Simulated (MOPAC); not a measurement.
MOPAC input (PM7):

```
PM7 1SCF UHF MS=0.5 GEO-OK AUX(PRECISION=9) THREADS=1
H3O

O     0.25400600 1    0.26960200 1    0.01038300 1
H    -0.60530200 1   -0.16674500 1   -0.00407800 1
H     0.89953500 1   -0.44384500 1   -0.02398400 1
H    -2.32628400 1   -1.54622500 1   -0.05500100 1
```

From the output:

```
                                                       MOPAC v23.2.5 Linux

          FINAL HEAT OF FORMATION =         -5.90537 KCAL/MOL =     -24.70808 KJ/MOL

          COSMO AREA              =         59.92 SQUARE ANGSTROMS
          COSMO VOLUME            =         35.88 CUBIC ANGSTROMS

          IONIZATION POTENTIAL    =         11.533606 EV
          ALPHA SOMO LUMO (EV)    =        -11.534  4.003
          BETA  SOMO LUMO (EV)    =        -12.060  2.450
          NO. OF ALPHA ELECTRONS  =          5
          NO. OF BETA  ELECTRONS  =          4
          MOLECULAR WEIGHT        =         19.0231         POINT GROUP:  Cs

          MOLECULAR DIMENSIONS (Angstroms)

            Atom       Atom       Distance
            H     4    H     3     3.40912
            H     3    O     1     0.88467
            H     2    H     3     0.00000

          SCF CALCULATIONS        =          1

   ATOM   CHEMICAL          X               Y               Z
  NUMBER   SYMBOL      (ANGSTROMS)     (ANGSTROMS)     (ANGSTROMS)

     1       O          0.25400600  *   0.26960200  *   0.01038300  *
     2       H         -0.60530200  *  -0.16674500  *  -0.00407800  *
     3       H          0.89953500  *  -0.44384500  *  -0.02398400  *
     4       H         -2.32628400  *  -1.54622500  *  -0.05500100  *

                             CARTESIAN COORDINATES

   1    O        0.254006000     0.269602000     0.010383000
   2    H       -0.605302000    -0.166745000    -0.004078000
   3    H        0.899535000    -0.443845000    -0.023984000
   4    H       -2.326284000    -1.546225000    -0.055001000

           Empirical Formula: H3 O  =     4 atoms

      MOLECULAR POINT GROUP   :   Cs

          ALPHA EIGENVALUES
 -29.46359 -17.74829 -14.23166 -12.06546 -11.53361   4.00326   6.29627

           BETA EIGENVALUES
 -29.43933 -17.73256 -14.20732 -12.05968   2.45035   4.10411   6.31997

              NET ATOMIC CHARGES AND DIPOLE CONTRIBUTIONS

  ATOM NO.   TYPE          CHARGE      No. of ELECS.   s-Pop       p-Pop
    1          O          -0.648290        6.6483     1.81986     4.82843
    2          H           0.323367        0.6766     0.67663
    3          H           0.323731        0.6763     0.67627
    4          H           0.001192        0.9988     0.99881
 DIPOLE           X         Y         Z       TOTAL
 POINT-CHG.    -0.346    -1.798    -0.076     1.832
 HYBRID        -0.058    -0.314    -0.013     0.320
 SUM           -0.403    -2.112    -0.090     2.152

          ATOMIC ORBITAL ELECTRON POPULATIONS

     Atom    s        px        py        pz
    1  O   1.81986   1.35467   1.47477   1.99898
    2  H   0.67663
    3  H   0.67627
    4  H   0.99881

                    (SZ)    =    0.500000
                    (S**2)  =    0.750007

          ATOMIC ORBITAL SPIN POPULATIONS

    Atom   Total    s     px     py     pz
         Atomic
    1  O  0.0051  0.000  0.003  0.002  0.000
    2  H -0.0019 -0.002
    3  H -0.0003 -0.000
    4  H  0.9970  0.997

 **********************
 *                    *
 * JOB ENDED NORMALLY *
 *                    *
 **********************

 == MOPAC DONE ==
```

The geometry given is a B3LYP-D3(BJ)/def2-TZVP minimum.
